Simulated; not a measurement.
```xyz
12

C     0.148   -1.326    0.446
C     0.325    0.171    0.217
C     0.324    0.509   -1.271
Zn   -0.989    1.224    1.207
Cl   -2.411    2.364    2.278
H     0.212   -1.600    1.502
H    -0.815   -1.685    0.071
H     0.926   -1.889   -0.086
H     1.293    0.472    0.636
H     0.516    1.567   -1.462
H    -0.629    0.256   -1.745
H     1.100   -0.064   -1.794
```

Charge 0, multiplicity 1.

List the ωB97M-V/def2-TZVPP orbital energies in eV. (Best estimate.)

The program gave: Occupied: -9465.71, -2771.09, -1156.94, -1017.38, -1017.38, -1017.29, -281.66, -281.36, -281.36, -261.47, -198.92, -198.83, -198.83, -136.80, -92.16, -92.16, -92.03, -24.80, -24.57, -22.04, -19.09, -17.54, -17.47, -17.42, -17.42, -17.28, -15.23, -14.91, -13.88, -13.32, -12.47, -12.14, -12.01, -10.91, -10.91, -9.68. Lowest empty: 1.06, 1.12, 1.19, 2.82, 3.80, 4.06, 4.19, 4.68.

Wall times of runs on this molecule (12 atoms): B97M-V/def2-TZVPP single point, 8 s; wB97M-V/def2-TZVPP single point, 12 s. They ran on 4 threads of Intel Xeon Platinum 8488C. The hosts were shared, so the times are rough. The program was a development build.
